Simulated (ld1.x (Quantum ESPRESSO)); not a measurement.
Values are calculated unless marked as measured or tabulated.
Hardness and transferability of assorted potentials

Generated with ld1.x 7.5 (TM, RRKJ, ultrasoft, PAW), atompaw 4.2 or ONCVPSP 4.0.1. The cutoff is in Ry: for ld1.x and atompaw files where the sum of valence levels is converged to 10 mRy in a Bessel basis, for ONCV files where the hardest occupied wave has 1 mHa per electron of residual kinetic energy. The error is the largest all-electron minus pseudo excitation energy over each file’s own four to seven test configurations (ionisations up to +4, promotions, holes and added fractions of an electron), all of which were solved. The labels leave out finer settings (local radius, basis sizes, second energies), which also bear on the numbers. Spin-polarised tests are not counted. The rows are a selection from randomly drawn settings: files with unsolved tests, undetermined cutoffs or missed reference levels are left out.

A true bound ghost makes a file unfit for plane-wave use even where its test errors are small: the radial tests pick states by their node count and pass the ghost by.

| element | potential | cutoff (Ry) | largest error (meV) | bound ghosts |
| --- | --- | --- | --- | --- |
| Be | ultrasoft, PBE, scalar-relativistic, rc 1.85/2.85 (sp), local smoothed, core correction no, reference 2s2 2p0 | 6 | +39 | none |
| B | TM, PBE, non-relativistic, rc 1.60/3.05/2.70 (spd), local smoothed, core correction no, reference 2s1.75 2p1.25 | 18 | +351 | none |
| N | ultrasoft, LDA (PZ), scalar-relativistic, rc 0.80/1.20 (sp), local smoothed, core correction no, reference 2s2 2p1.5 | 50 | +507 | none |
| Ir | RRKJ, LDA (PZ), fully relativistic, rc 1.75/1.45/2.10 (spd), local s, core correction yes, reference 5p6 5d7 6s2 6p0 | 70 | -1165 | none |
| Pt | TM, PBE, fully relativistic, rc 0.90/1.90/1.35 (spd), local s, core correction no, reference 5s2 5p6 5d8 6s0 6p0 | 140 | +192 | p1/2 |

**Question.** Fill in the row for Be: TM, PBE, scalar-relativistic, rc 1.95/4.10/4.20 (spd), local s, core correction yes, reference 2s1.5 2p0.

**Answer.** cutoff 10 Ry, largest error -116 meV, bound ghosts: none.

**Question.** Fill in the row for At: ultrasoft, PBE, scalar-relativistic, rc 1.80/2.15/1.40 (spd), local smoothed, core correction no, reference 5d10 6s1.5 6p5.5.

**Answer.** cutoff 80 Ry, largest error -25 meV, bound ghosts: s.

**Question.** Fill in the row for Sb: TM, Wu–Cohen, scalar-relativistic, rc 1.90/2.15/2.15 (spd), local smoothed, core correction yes, reference 5s2 5p2.

**Answer.** cutoff 25 Ry, largest error -74 meV, bound ghosts: none.

Run times: 8 timed runs behind this took 0.82 to 4.1 s of wall time each (median 1.9 s), on one thread (processor not recorded).
